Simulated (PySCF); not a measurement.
C2H5Se (SMILES CC[Se]), doublet, geometry from GFN2-xTB.

Here is a job for PySCF.
```python
from pyscf import gto, scf, dft, solvent

mol = gto.M(
    atom='''
C    -2.05976265   -0.44086609    0.16109454
C    -0.65273941   -0.99957258    0.22390892
Se    0.71917085    0.37500969   -0.10069029
H    -2.26099881   -0.01312055   -0.81881256
H    -2.77925264   -1.23661931    0.34637811
H    -2.20013544    0.33464946    0.91112874
H    -0.49877523   -1.77098082   -0.53153488
H    -0.43763451   -1.42162607    1.20628954
''',
    basis='cc-pvdz',
    spin=1,
    verbose=4,
)

mf = dft.UKS(mol)
mf.xc = 'pbe'
mf = mf.PCM()
mf.with_solvent.method = 'IEF-PCM'
mf.with_solvent.eps = 8.93
mf.with_solvent.vdw_scale = 1.1
mf.kernel()
```

Question: Predict the HOMO energy from PBE/cc-pVDZ, IEF-PCM(dichloromethane) (PySCF).

Answer: -4.99 eV

Question: Estimate the number of basis functions that PBE/cc-pVDZ, IEF-PCM(dichloromethane) returns for this input.

Answer: 80

These values belong to the state on which the SCF converged, which isn't shown to be the lowest.
